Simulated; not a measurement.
The americium ion Am40+, configuration [Kr] 4d10 4f9.

Method: scalar-relativistic Kohn-Sham, BLYP, spin-polarised, spherical densities, finite nucleus; open shells are filled with parallel spins first (spin-orbit coupling, left out, can overturn this in heavy ions); Fermi nuclear charge, rms radius 5.9048 fm; computed with a radial shooting solver on a logarithmic mesh with Libxc functionals.

Energy parts (Ry):
part                        energy
total                  -58935.6652
kinetic                 70480.6734
electron-nucleus      -143767.4009
Hartree                 15231.6816
exchange-correlation     -880.6193

Orbitals (lengths in bohr, moments of r in powers of bohr; r(90%) holds 90 % of the orbital's charge):
\begin{tabular}{lrrr}
orbital & occ. & eigenvalue (Ry) & r(90%) \\ \hline
1s down & 1 & -9330.579 & 0.0242 \\
1s up & 1 & -9330.577 & 0.0242 \\
2s up & 1 & -1857.196 & 0.0854 \\
2s down & 1 & -1857.174 & 0.0854 \\
2p up & 3 & -1546.310 & 0.0840 \\
2p down & 3 & -1546.290 & 0.0840 \\
3s up & 1 & -555.4396 & 0.206 \\
3s down & 1 & -554.8901 & 0.206 \\
3p up & 3 & -469.5798 & 0.217 \\
3p down & 3 & -468.9916 & 0.217 \\
3d up & 5 & -398.9140 & 0.204 \\
3d down & 5 & -398.4564 & 0.204 \\
4s up & 1 & -218.9229 & 0.421 \\
4s down & 1 & -218.1276 & 0.422 \\
4p up & 3 & -189.7313 & 0.454 \\
4p down & 3 & -188.9979 & 0.454 \\
4d up & 5 & -162.2962 & 0.470 \\
4d down & 5 & -161.5687 & 0.471 \\
4f up & 7 & -135.0594 & 0.456 \\
4f down & 2 & -134.2090 & 0.458 \\
5s up & 0 & -113.8725 & 0.756 \\
5s down & 0 & -113.4952 & 0.758 \\
5p up & 0 & -102.1944 & 0.815 \\
5p down & 0 & -101.8718 & 0.818 \\
\end{tabular}

The highest occupied level is 4f down at -1826.0 eV. The electron density at the nucleus is 8.741e+06 e/bohr^3 (large components only). The density falls to 0.001 e/bohr^3 at r = 0.98 bohr. Spin moment in Bohr magnetons: 5. Summed over all electrons, <r^2> = 3.430 bohr^2, which gives a Langevin (diamagnetic) susceptibility term of -2.72 x 10^-6 cm^3/mol. The spin density at the nucleus is -113.1 e/bohr^3 (1s 0.3, 2s -25.6, 3s -229.3, 4s 141.6).

The calculation behind this took 0.3 s of wall time on one thread (processor not recorded).
